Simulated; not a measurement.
Consider the redistribution: `FC[Se][SiH3]` + `BN` → `B[Se]CF` + `N[SiH3]`.

Isolated molecules relaxed with PBE0-D4/def2-TZVP; ΔE leaves out vibrations. CCSD(T)/CBS is the MP2 limit (def2-TZVPP, def2-QZVPP) plus CCSD(T) − MP2 in def2-TZVPP, frozen cores. This one scheme is used for every species. DFT in def2-TZVPP. For Se outer-core shells are correlated without core-valence functions, which leaves a few kJ/mol of doubt a bond. Scalar relativity is left out up to krypton. Each species was taken in one conformer, which may not be the lowest.

```csv
species,r2SCAN-D4 energy (Eh)
`FC[Se][SiH3]`,-2831.97417
`BN`,-82.01752
`B[Se]CF`,-2566.72489
`N[SiH3]`,-347.24022
```

**Question.** Work out ΔE.

**Answer.** ΔE = (-2566.72489) + (-347.24022) − (-2831.97417) − (-82.01752) = 0.02658 Eh = +0.72 eV. CCSD(T)/CBS gives +0.69 eV.

Largest T1 diagnostic among the species: 0.013.

Wall-clock times of runs on species here: CCSD(T)/def2-TZVPP single point (4 runs), 2.1 s to 2.5 min each. They ran on 2 to 4 threads of various AMD EPYC and Arm Neoverse processors (where recorded). Some shared hosts; development build.
